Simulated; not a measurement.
The numbers below are computed, except where a source is named.
Task: All-electron atom: Po LXXIX in [He] 2s2 2p2. Code: a radial shooting solver on a logarithmic mesh with Libxc functionals. Model: Dirac Kohn-Sham, PBE, spin-unpolarised, spherical densities, point nucleus; open shells are shared between the two j in proportion to 2j + 1. Some entries of the table are withheld. Estimate them.

| orbital | occ. | eigenvalue (hartree) | <1/r> (bohr^-1) | <r> (bohr) |
|---|---|---|---|---|
| 1s1/2 | 2 | -3772.976 | 105.6 | 0.01548 |
| 2s1/2 | 2 | -924.1766 | (1) | 0.06262 |
| 2p1/2 | 0.666667 | (2) | 26.97 | 0.05093 |
| 2p3/2 | 1.33333 | (3) | 21.28 | 0.05947 |
| 3s1/2 | 0 | -390.6353 | 11.17 | (4) |
| 3p1/2 | 0 | -386.2827 | (5) | 0.1378 |
| 3p3/2 | 0 | -357.8833 | (6) | 0.1501 |

Result: 
(1) 2s1/2 <1/r> (bohr^-1): 27.13
(2) 2p1/2 eigenvalue (hartree): -910.8206
(3) 2p3/2 eigenvalue (hartree): -812.6302
(4) 3s1/2 <r> (bohr): 0.1488
(5) 3p1/2 <1/r> (bohr^-1): 11.10
(6) 3p3/2 <1/r> (bohr^-1): 9.454

Time and hardware: the calculation behind this needed 0.07 s of wall time on one thread (processor not recorded).
